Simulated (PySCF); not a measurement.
Mayer bond orders and bond lengths

Species: C5H13OPSi.
Atom-mapped SMILES: `[CH2:1]=[CH:2][CH2:3][P@@:4]([CH3:5])(=[O:6])[CH2:7][SiH3:8]` (hydrogens: H9, H10 on C1; H11 on C2; H12, H13 on C3; H14, H15, H16 on C5; H17, H18 on C7; H19, H20, H21 on Si8)

Geometry (GFN2-xTB, Å), atoms numbered from 1 in this order:
```
atom  x, y, z in Å
C1    -2.6189    1.1393   -0.3782
C2    -2.2455   -0.0413    0.0836
C3    -1.3996   -1.0037   -0.6668
P4     0.3931   -0.9518   -0.1958
C5     0.4038   -1.1082    1.6302
O6     1.1650   -2.0026   -0.8719
C7     0.9407    0.7404   -0.5887
Si8    2.7229    1.0157    0.0087
H9    -2.3452    1.4747   -1.3658
H10   -3.2158    1.8181    0.2071
H11   -2.5416   -0.3511    1.0775
H12   -1.4226   -0.8110   -1.7433
H13   -1.7113   -2.0384   -0.4980
H14   -0.0873   -2.0461    1.8870
H15   -0.1019   -0.2787    2.1149
H16    1.4399   -1.1587    1.9587
H17    0.2438    1.4594   -0.1632
H18    0.8945    0.8151   -1.6762
H19    3.5782   -0.1106   -0.3436
H20    2.7048    1.2091    1.4637
H21    3.1939    2.2473   -0.6310
```

Bond orders from the PBE0/pcSseg-1 density (PySCF). One conformer (not necessarily the lowest) at the GFN2-xTB geometry, without solvent, vibrations or thermal averaging.

How far do the computed orders between heavy atoms stray from the drawn ones?

The largest departure is 0.142, at P4–O6 (drawn double, 1.858). Drawn single, order below 0.88: C7–Si8 (0.874).

Give the Mayer order of every bond, beside its length.

```json
{"bond": "C1–C2", "drawn as": "double", "length (Å)": "1.322", "Mayer order": "1.957"}
{"bond": "C2–C3", "drawn as": "single", "length (Å)": "1.485", "Mayer order": "1.016"}
{"bond": "C3–P4", "drawn as": "single", "length (Å)": "1.854", "Mayer order": "0.897"}
{"bond": "P4–C5", "drawn as": "single", "length (Å)": "1.833", "Mayer order": "0.948"}
{"bond": "P4–O6", "drawn as": "double", "length (Å)": "1.469", "Mayer order": "1.858"}
{"bond": "P4–C7", "drawn as": "single", "length (Å)": "1.821", "Mayer order": "0.929"}
{"bond": "C7–Si8", "drawn as": "single", "length (Å)": "1.900", "Mayer order": "0.874"}
{"bond": "C1–H9", "drawn as": "single", "length (Å)": "1.078", "Mayer order": "0.955"}
{"bond": "C1–H10", "drawn as": "single", "length (Å)": "1.077", "Mayer order": "0.954"}
{"bond": "C2–H11", "drawn as": "single", "length (Å)": "1.082", "Mayer order": "0.956"}
{"bond": "C3–H12", "drawn as": "single", "length (Å)": "1.094", "Mayer order": "0.940"}
{"bond": "C3–H13", "drawn as": "single", "length (Å)": "1.094", "Mayer order": "0.929"}
{"bond": "C5–H14", "drawn as": "single", "length (Å)": "1.089", "Mayer order": "0.950"}
{"bond": "C5–H15", "drawn as": "single", "length (Å)": "1.086", "Mayer order": "0.932"}
{"bond": "C5–H16", "drawn as": "single", "length (Å)": "1.088", "Mayer order": "0.941"}
{"bond": "C7–H17", "drawn as": "single", "length (Å)": "1.088", "Mayer order": "0.905"}
{"bond": "C7–H18", "drawn as": "single", "length (Å)": "1.091", "Mayer order": "0.929"}
{"bond": "Si8–H19", "drawn as": "single", "length (Å)": "1.457", "Mayer order": "0.953"}
{"bond": "Si8–H20", "drawn as": "single", "length (Å)": "1.468", "Mayer order": "0.947"}
{"bond": "Si8–H21", "drawn as": "single", "length (Å)": "1.466", "Mayer order": "0.952"}
```

By pair of heavy elements: C–C: lowest C2–C3 (1.016, 1.485 Å), highest C1–C2 (1.957, 1.322 Å). C–P: lowest C3–P4 (0.897, 1.854 Å), highest P4–C5 (0.948, 1.833 Å).

Sum the orders of all bonds at each heavy atom with more than one neighbour and set the sums beside the valence in the SMILES.

C1 3.866 (drawn 4), C2 3.929 (drawn 4), C3 3.782 (drawn 4), P4 4.632 (drawn 5), C5 3.771 (drawn 4), C7 3.637 (drawn 4), Si8 3.726 (drawn 4). Orders between atoms that aren't bonded are not in these sums.

For a closed shell the Mayer order of atoms A and B is Σ (PS)μν (PS)νμ over the basis functions μ on A and ν on B, with P the density and S the overlap matrix.

These values come from a run that also computed NMR shieldings. On one thread of an Arm Neoverse V1, no GPU (shared host), this took 50 s of wall time (with the writing of density and orbital grids) and 0.97 GiB of memory at its peak.
